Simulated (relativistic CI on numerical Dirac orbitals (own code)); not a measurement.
Sensitivity of the levels of At to α and to the nuclear radius

Calculated at this level of theory: Dirac-Coulomb-Breit CI, separate exchange-only KLI orbitals for each configuration, valence Slater integrals scaled by 0.85, P86 correlation energy added to each configuration, derivatives by finite differences, QED left out (own radial code, finite nucleus).

CI space (outside the closed core [Xe] 4f14 5d10): 6s2 6p5, 6s2 6p4 6d, 6s2 6p4 7s, 6s2 6p4 7p, 6s 6p6, 6s2 6p4 7d, 6s2 6p4 5f. Double excitations out of closed p, d and f shells are left out; levels of such configurations are missing from the list, as are those of other unlisted configurations, and high levels can miss mixing partners.

With x = (α/α₀)² − 1 an excitation energy changes as ω = ω₀ + qx; K = 2q/ω₀ is the relative enhancement. Terms are leading LS components, so labels can repeat. The field-shift factor is F = δν/δ⟨r²⟩ for the transition from the lowest level.

Lowest level 6s2 6p5 2P°_3/2.

```tsv
Level	ω₀ (cm⁻¹)	q (cm⁻¹)	F (GHz/fm²)
6s2 6p5 2P°_1/2	24202.1	34760	-10.1
6s2 6p4 7s 4P_5/2	44695.2	-15180	37.2
6s2 6p4 7s 2P_3/2	46788.2	-13890	32.3
6s2 6p4 7s 2S_1/2	54547.0	-11970	33.8
6s2 6p4 7p 4P°_3/2	55285.2	-11850	21.3
6s2 6p4 7p 4D°_5/2	55455.5	-11600	21.2
6s2 6p4 7p 2D°_5/2	56348.7	-10510	20.7
6s2 6p4 7p 4D°_7/2	56418.4	-10510	20.7
6s2 6p4 7p 2P°_1/2	56496.7	-10690	20.8
6s2 6p4 7p 2P°_3/2	58006.6	-10290	20.5
6s2 6p4 6d 4D_7/2	58578.1	-8739	20
6s2 6p4 6d 4D_5/2	58788.4	-8517	20
6s2 6p4 6d 4D_3/2	58882.1	-8649	20.3
6s2 6p4 6d 2P_1/2	59050.9	-9117	20.4
6s2 6p4 6d 4F_9/2	59138.9	-9518	20.4
6s2 6p4 6d 2F_7/2	60021.2	-9588	20.4
6s2 6p4 6d 4P_1/2	60742.4	-9734	20.6
6s2 6p4 6d 2P_3/2	61315.4	-9789	20.1
6s2 6p4 6d 2D_5/2	61583.7	-10150	20.7
6s2 6p4 7p 2P°_1/2	65165.2	-9491	21.1
6s2 6p4 7d 4D_3/2	66291.4	-9254	20.8
6s2 6p4 7d 4D_7/2	66326.0	-9785	20.6
6s2 6p4 7d 4D_5/2	66331.7	-9514	20.6
```

Correlation outside the listed configurations is missing or only estimated: errors of thousands of cm⁻¹ between configurations and terms are usual at this charge. Rates and lifetimes follow the computed energies and can be off by large factors. The fine structure of a lone outer electron comes out too small, for d and f at times inverted, and misplaced configurations move strength between like terms.

Q: Which transition from the lowest level has the largest |K|?

A: 6s2 6p5 2P°_1/2 at 24202.1 cm⁻¹, K = 2.87.
